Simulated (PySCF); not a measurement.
Spectra and structures to be paired. Method: TDDFT B3LYP/def2-SVPD, vertical, gas phase, core orbitals frozen in the response in PySCF 2.14.0, density-fitted response routines. Geometries: PBE0-D3(BJ)/def2-SVP; one conformer of each isolated species. Triplets are in the Tamm–Dancoff approximation. Atoms past krypton carry core potentials; spin–orbit coupling is left out.

A. `C1=CC2=N[Se]N=C2C=C1`
B. `[O+]#[C-]->[W+]1234([SiH3])(<-[C-]#[O+])(<-[C-]#[O+])<-[cH]5[cH]->1[cH]->2[cH-]->3[cH]->45`
C. `C(/Br)=C/O[SiH3]`

Lowest singlet levels (six at most, fewer where fewer were computed) with oscillator strengths:

1. 3.79 eV (f 0.001); 3.87 eV (f 0.004); 3.91 eV (f 0.007); 4.07 eV (f 0.015); 4.28 eV (f 0.000); 4.42 eV (f 0.000); T1 3.31 eV
2. 5.16 eV (f 0.000); 5.51 eV (f 0.001); 6.02 eV (f 0.145); 6.17 eV (f 0.021); 6.51 eV (f 0.001); 6.67 eV (f 0.008); T1 4.08 eV
3. 3.56 eV (f 0.031); 4.17 eV (f 0.000); 4.19 eV (f 0.244); 4.62 eV (f 0.000); 5.10 eV (f 0.001); 5.26 eV (f 0.000); T1 2.36 eV

**Question.** Match each spectrum to its molecule.

**Answer.** 1 = B, 2 = C, 3 = A.
- A: S1 at 3.56 eV, HOMO→LUMO (97%); Löwdin shares by element: HOMO carbon 63% or more (atoms not listed hold the other 37%); LUMO nitrogen 35%, selenium 23%, carbon 8% or more (atoms not listed hold the other 34%); HOMO -6.81 and LUMO -2.78 eV; point group C2v, 3 of its 6 listed states under f = 0.0005.
- B: S1 at 3.79 eV, HOMO-1→LUMO (98%); for S1 the Löwdin share of tungsten is 47% in HOMO-1 and 14% in LUMO; HOMO -6.46 and LUMO -1.60 eV.
- C: S1 at 5.16 eV, HOMO→LUMO (88%), HOMO→LUMO+1 (9%); Löwdin shares by element: HOMO carbon 48%, bromine 29%, oxygen 16%; LUMO bromine 49%, carbon 30%, silicon 7%; HOMO -6.60 and LUMO -0.30 eV.

Time and hardware: 3 timed runs behind this (TDDFT B3LYP/def2-SVPD; inputs of 10 to 21 atoms) took 67 s to 2.9 min of wall time each, on 1 to 2 threads of AMD EPYC 9R45 or Arm Neoverse N1 (where recorded). Some hosts were shared with other jobs, which can slow a run.
